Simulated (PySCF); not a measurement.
# Computed structure and properties of [Ac(HCN)]3+

System: [Ac(HCN)]3+ (singlet); start: template (C∞v). Method: PySCF 2.14.0, RKS PBE0, Ac Stuttgart RSC 1997 with ECP60, N def2-SVP, C def2-SVP, H def2-SVP; non-relativistic Hamiltonian with scalar-relativistic core potentials where named; density fitting; no spin-orbit coupling.

Input of the relaxation:

```python
mol = gto.M(atom='''
Ac     0.00000     0.00000    -0.34753
N      0.00000     0.00000     2.32247
C      0.00000     0.00000     3.48247
H      0.00000     0.00000     4.55247''',
    basis={'Ac': 'Stuttgart RSC 1997', 'N': 'def2-SVP', 'C': 'def2-SVP', 'H': 'def2-SVP'},
    ecp={'Ac': 'Stuttgart RSC 1997'},
    charge=3, spin=0)
mf = dft.RKS(mol, xc='PBE0')
mf.grids.atom_grid = (50, 194)  # f atoms: unpruned, at least (60, 302)
mf = mf.density_fit()  # fitting sets: Ac AutoAux, N def2-universal-JKFIT, C def2-universal-JKFIT, H def2-universal-JKFIT
mf.conv_tol = 1e-08; mf.max_cycle = 55
mf.kernel(dm0)  # dm0: converged density of the start geometry
# quasi-Newton relaxation in Cartesian coordinates to a largest gradient under 0.00045 Eh/bohr, steps kept in the point group
```

Run from Python with OMP_NUM_THREADS=2; the lines above give its settings. Where DIIS fails, smearing, a level shift and second-order steps follow.
It took 36 s on 2 threads of Arm Neoverse V1 (shared host), from the converged density of the start.

Course of the relaxation:

```csv
step,energy above end (eV),largest force component within the symmetry (eV/Å)
0,0.2193,1.592
1,0.0928,1.147
2,0.0070,0.578
3,0.0013,0.543
4,0.0002,0.171
5,0.0000,0.014
6,0.0000,0.001
```

Relaxed geometry (C∞v):

```xyz
4

Ac    0.0000    0.0000   -0.1896
N     0.0000    0.0000    2.2551
C     0.0000    0.0000    3.4171
H     0.0000    0.0000    4.5272
```

```tsv
contact	Å
Ac1–N2 (HCN)	2.445
```

On the finer grid (75, 302):

```json
{
 "HOMO": "-25.78 eV",
 "LUMO": "-17.58 eV",
 "Dipole about the centre of mass": "5.33 D",
 "Set of Mulliken populations of Ac1 outside the core potential": "s 4.06, p 12.02, d 10.25, f 0.09",
 "D3(BJ) dispersion energy (not in the energies)": "-0.089 eV"
}
```

```
atom  Mulliken (e)  Löwdin (e)  spin (e)
 Ac1          2.59        2.37      0.00
  N2         -0.23       -0.05      0.00
  C3          0.34        0.50      0.00
  H4          0.30        0.18      0.00
```

On the grid (50, 194), as all that follows. Harmonic modes: a minimum; lowest 244 cm⁻¹ (negative: unstable), highest 3211 cm⁻¹, zero-point energy 0.493 eV.

Taking off one HCN (charge 0, singlet; the rest: singlet) in vacuum, both parts rigid, costs 4.57 eV; the small basis without counterpoise inflates it. Parting with an electron moved from the ligand to the metal can be far cheaper, even downhill.

Rigid scan of HCN along the line from its metal:

distance to N2 (Å), energy (eV) and a bar:
```
     2.14      0.687 ##############################
     2.24      0.267 ############
     2.34      0.059 ###
     2.44      0.000 
     2.54      0.045 ##
     2.64      0.160 #######
     2.84      0.505 ######################
```

One start shape was tried, so this needn't be the lowest isomer.
